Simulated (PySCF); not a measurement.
**Ac⁸³⁺: ionisation energy**

Ac⁸³⁺ [He] 2s2 2p2 (3P) → Ac⁸⁴⁺ [He] 2s2 2p1 (2P), as a difference of total energies. Calculation: PySCF 2.14, in an even-tempered Gaussian basis (15 s from 70 bohr⁻², ratio 2.5; 11 p from 91 bohr⁻², ratio 2.5; 5 d from 330 bohr⁻², ratio 2.7; 4 f from 500 bohr⁻², ratio 2.7); scalar relativity by spin-free X2C-1e. Correlated levels: nothing frozen; virtual orbitals above 40 to 60 times the deepest correlated orbital energy dropped. The calculations carry no spin-orbit coupling.

```csv
method,ionisation energy (eV)
UHF,26281.1
MP2 (all electrons),26281.5
SCS-MP2 (all electrons),26281.1
CCSD (all electrons),26281.4
CCSD(T) (all electrons),26281.4
```

Spin-orbit coupling is strong in these open shells (close to jj coupling). The scalar numbers leave it out and a first-order estimate fails, so it can dominate the gap to the real levels.

For this ion Breit and QED terms and the two-electron picture change, all absent here, outweigh the differences among the correlated methods.

For comparison: 28610 ± 190 eV (theoretical estimate listed by NIST; NIST Atomic Spectra Database, ionization energies).
